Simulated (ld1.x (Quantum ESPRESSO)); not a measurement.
## Ti (Z = 22): ultrasoft pseudisation with PBE, scalar-relativistic reference atom.

ld1.x (Quantum ESPRESSO) 7.5 was run on this input:

```
&input
   title='Ti', zed=22., rel=1, dft='PBE', iswitch=3,
   config='[Ar] 3d2 4s0 4p0',
   nld=3, rlderiv=3.30, eminld=-3.0, emaxld=5.0, deld=0.02
 /
 &inputp
   pseudotype=3, tm=.true., lloc=-1, rcloc=1.20,
   nlcc=.false.,
   which_augfun='PSQ', rmatch_augfun_nc=.true.,
   file_pseudopw='Ti.UPF', file_wfcaegen='ae.wfc', file_wfcncgen='nc.wfc', file_beta='beta', file_chi='chi', file_wfcusgen='us.wfc'
 /
6
4S  1  0   0.00   0.00  2.00  2.80  0.0
4S  1  0   0.00   0.45  2.00  2.80  0.0
4P  2  1   0.00   0.00  2.30  3.05  0.0
4P  2  1   0.00  -0.35  2.30  3.05  0.0
3D  3  2   2.00   0.00  1.20  1.60  0.0
3D  3  2   0.00  -0.90  1.20  1.60  0.0
 &test
   configts(1)='3d2 4s0 4p0'
 /
```

Command:

```bash
ld1.x < Ti.in > Ti.out
```

Output (shortened: banner, matrices, multipoles, cross overlaps and the repeated all-electron block are left out):

```
Program LD1 v.7.5
     --------------------------- All-electron run ----------------------------

     Ti
     scalar relativistic calculation

     atomic number is 22.00
     dft =PBE   lsd =0 sic =0 latt =0  beta=0.20 tr2=1.0E-14
     Exchange-correlation= PBE
                           (   1   4   3   4   0   0   0)
     mesh =1177 r(mesh) = 100.37945 a.u. xmin = -7.00 dx = 0.01250
     1 Ry =  13.60569312 eV, c = 137.03599908

     n l     nl                  e(Ry)          e(Ha)          e(eV)
     1 0     1S 1( 2.00)      -359.0503      -179.5252     -4885.1288
     2 0     2S 1( 2.00)       -40.6324       -20.3162      -552.8322
     2 1     2P 1( 6.00)       -33.8230       -16.9115      -460.1847
     3 0     3S 1( 2.00)        -5.7733        -2.8866       -78.5497
     3 1     3P 1( 6.00)        -4.0252        -2.0126       -54.7650
     3 2     3D 1( 2.00)        -1.4465        -0.7232       -19.6804
     4 0     4S 1( 0.00)        -1.2419        -0.6209       -16.8964
     4 1     4P 1( 0.00)        -0.9122        -0.4561       -12.4116

     final scf error:  1.1E-15 reached in  22 iterations

     Etot =   -1705.593615 Ry,    -852.796807 Ha,  -23205.783316 eV

     Ekin =    1720.006996 Ry,     860.003498 Ha,   23401.887362 eV
     Encl =   -4031.668502 Ry,   -2015.834251 Ha,  -54853.644409 eV
     Eh   =     689.254434 Ry,     344.627217 Ha,    9377.784313 eV
     Exc  =     -83.186543 Ry,     -41.593272 Ha,   -1131.810582 eV

     normalization and overlap integrals

     s(1S/1S) =  1.000000  <r> =   0.0696  <r2> =    0.0065  r(max) =   0.0455
     s(2S/2S) =  1.000000  <r> =   0.3249  <r2> =    0.1248  r(max) =   0.2682
     s(2P/2P) =  1.000000  <r> =   0.2899  <r2> =    0.1037  r(max) =   0.2196
     s(3S/3S) =  1.000000  <r> =   1.0067  <r2> =    1.1685  r(max) =   0.8685
     s(3P/3P) =  1.000000  <r> =   1.0832  <r2> =    1.3802  r(max) =   0.9016
     s(3D/3D) =  1.000000  <r> =   1.4337  <r2> =    2.6256  r(max) =   0.9719
     s(4S/4S) =  1.000000  <r> =   2.9291  <r2> =    9.6862  r(max) =   2.6090
     s(4P/4P) =  1.000000  <r> =   3.4444  <r2> =   13.4349  r(max) =   3.0312

     ------------------------ End of All-electron run ------------------------

     --------------------- Generating US pseudopotential ---------------------

      Generating local potential from pseudized AE potential:
      Matching radius rcloc =   1.2000

      Local pseudo, rcloc= 1.202 Estimated cut-off energy=    16.48 Ry
      Wfc-us  4S rcutus= 2.812  Estimated cut-off energy=     5.81 Ry
      Wfc-us  4S rcutus= 2.812  Estimated cut-off energy=     9.74 Ry
      Wfc-us  4P rcutus= 3.031  Estimated cut-off energy=     8.13 Ry
      Wfc-us  4P rcutus= 3.031  Estimated cut-off energy=     9.17 Ry
      Wfc-us  3D rcutus= 1.582  Estimated cut-off energy=    45.67 Ry
      Wfc-us  3D rcutus= 1.582  Estimated cut-off energy=    48.53 Ry

     Q pseudized with Bessel functions
     Expected ecutrho=     284.3117 due to l1=  2   l2=  2

     ------------------- End of pseudopotential generation -------------------

     Computing logarithmic derivative in   3.28783
     Computing logarithmic derivative in   3.28783
     Computing the partial wave expansion
     R is outside the sphere for l=    0 j= 0.00
     R is outside the sphere for l=    0 j= 0.00
     R is outside the sphere for l=    1 j= 0.00
     R is outside the sphere for l=    1 j= 0.00
     R is outside the sphere for l=    2 j= 0.00
     R is outside the sphere for l=    2 j= 0.00

     ---------------------- Testing the pseudopotential ----------------------

     Ti
     scalar relativistic calculation

     atomic number is 22.00   valence charge is  4.00
     dft =PBE   lsd =0 sic =0 latt =0  beta=0.20 tr2=1.0E-14
     mesh =1177 r(mesh) = 100.37945 xmin = -7.00 dx = 0.01250

     n l     nl             e AE (Ry)        e PS (Ry)    De AE-PS (Ry)
     3 2     3D   1( 2.00)       -1.44648       -1.44648        0.00000
     1 0     4S   1( 0.00)       -1.24186       -1.24187        0.00000
     2 1     4P   1( 0.00)       -0.91224       -0.91224        0.00000

     eps = 1.5E-18  iter =  4

     Etot =   -1705.593615 Ry,    -852.796807 Ha,  -23205.783316 eV
     Etotps =    -5.085111 Ry,      -2.542555 Ha,     -69.186454 eV

     Ekin =       7.879256 Ry,       3.939628 Ha,     107.202733 eV
     Encl =     -18.618977 Ry,      -9.309489 Ha,    -253.324089 eV
     Ehrt =       2.574625 Ry,       1.287312 Ha,      35.029553 eV
     Ecxc =      -1.349108 Ry,      -0.674554 Ha,     -18.355548 eV
     Epseu=       4.429094 Ry,       2.214547 Ha,      60.260898 eV

     ---------------------- End of pseudopotential test ----------------------
```

Note: ghost states, extra bound levels that the all-electron valence spectrum of the same l lacks: s at -241.4 eV, p at -19.9 eV. A true bound ghost makes a file unfit for plane-wave use.

Generation and configuration tests took about 1.9 s on one core of a shared server CPU.

Transferability test of the new file with ld1.x, input:

```
&input
   title='Ti', zed=22., rel=1, dft='PBE', iswitch=2,
   config='[Ar] 3d2 4s0 4p0'
 /
 &test
   file_pseudo='Ti.UPF', nconf=8,
   configts(1)='3d2 4s0 4p0',
   configts(2)='3d2 4s2 4p0',
   configts(3)='3d2 4s1 4p0',
   configts(4)='3d1 4s0 4p0',
   configts(5)='3d3 4s1 4p0',
   configts(6)='3d2 4s0 4p2',
   configts(7)='3d1 4s2 4p1',
   configts(8)='3d1 4s2 4p0'
 /
```

```bash
ld1.x < Ti.test.in > Ti.test.out
```

Pseudopotential blocks of its output, shortened (energy terms left out; the distinct warnings before each block abridged to one line each):

```
     ---------------------- Testing the pseudopotential ----------------------

     n l     nl             e AE (Ry)        e PS (Ry)    De AE-PS (Ry)
     3 2     3D   1( 2.00)       -1.44648       -1.44648        0.00000
     1 0     4S   1( 0.00)       -1.24186       -1.24187        0.00000
     2 1     4P   1( 0.00)       -0.91224       -0.91224        0.00000

     eps = 1.5E-18  iter =  4

     Etot =   -1705.593615 Ry,    -852.796807 Ha,  -23205.783315 eV
     Etotps =    -5.085111 Ry,      -2.542555 Ha,     -69.186454 eV

     ---------------------- End of pseudopotential test ----------------------

          Warning: n=2, l=1 expected 0 nodes, found 1
     ---------------------- Testing the pseudopotential ----------------------

     n l     nl             e AE (Ry)        e PS (Ry)    De AE-PS (Ry)
     3 2     3D   1( 2.00)       -0.31302       -0.30315       -0.00986  !
     1 0     4S   1( 2.00)       -0.32830       -0.34893        0.02064  !
     2 1     4P   1( 0.00)       -0.10777       -0.10777        0.00000

     eps = 6.6E-15  iter = 21

     Etot =   -1707.131133 Ry,    -853.565567 Ha,  -23226.702321 eV
     Etotps =    -6.667111 Ry,      -3.333556 Ha,     -90.710668 eV
     dEtot_ae =      -1.537519 Ry
     dEtot_ps =      -1.582001 Ry,   Delta E=       0.044482 Ry

     ---------------------- End of pseudopotential test ----------------------

          ---------------------- Testing the pseudopotential ----------------------

     n l     nl             e AE (Ry)        e PS (Ry)    De AE-PS (Ry)
     3 2     3D   1( 2.00)       -0.83550       -0.83803        0.00253
     1 0     4S   1( 1.00)       -0.76075       -0.78920        0.02845  !
     2 1     4P   1( 0.00)       -0.48549       -0.48549        0.00000

     eps = 1.8E-15  iter = 10

     Etot =   -1706.591160 Ry,    -853.295580 Ha,  -23219.355616 eV
     Etotps =    -6.101402 Ry,      -3.050701 Ha,     -83.013804 eV
     dEtot_ae =      -0.997546 Ry
     dEtot_ps =      -1.016291 Ry,   Delta E=       0.018746 Ry

     ---------------------- End of pseudopotential test ----------------------

          ---------------------- Testing the pseudopotential ----------------------

     n l     nl             e AE (Ry)        e PS (Ry)    De AE-PS (Ry)
     3 2     3D   1( 1.00)       -2.54976       -2.54571       -0.00405
     1 0     4S   1( 0.00)       -1.94362       -1.92919       -0.01443  !
     2 1     4P   1( 0.00)       -1.53584       -1.53584        0.00000

     eps = 8.1E-17  iter = 12

     Etot =   -1703.612957 Ry,    -851.806478 Ha,  -23178.835093 eV
     Etotps =    -3.104873 Ry,      -1.552436 Ha,     -42.243945 eV
     dEtot_ae =       1.980658 Ry
     dEtot_ps =       1.980238 Ry,   Delta E=       0.000420 Ry

     ---------------------- End of pseudopotential test ----------------------

          ---------------------- Testing the pseudopotential ----------------------

     n l     nl             e AE (Ry)        e PS (Ry)    De AE-PS (Ry)
     3 2     3D   1( 3.00)       -0.14076       -0.14719        0.00643  !
     1 0     4S   1( 1.00)       -0.27407       -0.29316        0.01909  !
     2 1     4P   1( 0.00)       -0.08211       -0.08792        0.00581  !

     eps = 9.4E-15  iter = 35

     Etot =   -1707.049855 Ry,    -853.524927 Ha,  -23225.596471 eV
     Etotps =    -6.565566 Ry,      -3.282783 Ha,     -89.329082 eV
     dEtot_ae =      -1.456240 Ry
     dEtot_ps =      -1.480456 Ry,   Delta E=       0.024216 Ry

     ---------------------- End of pseudopotential test ----------------------
```

The test run then stopped with an error in chargeps: “negative rho”.
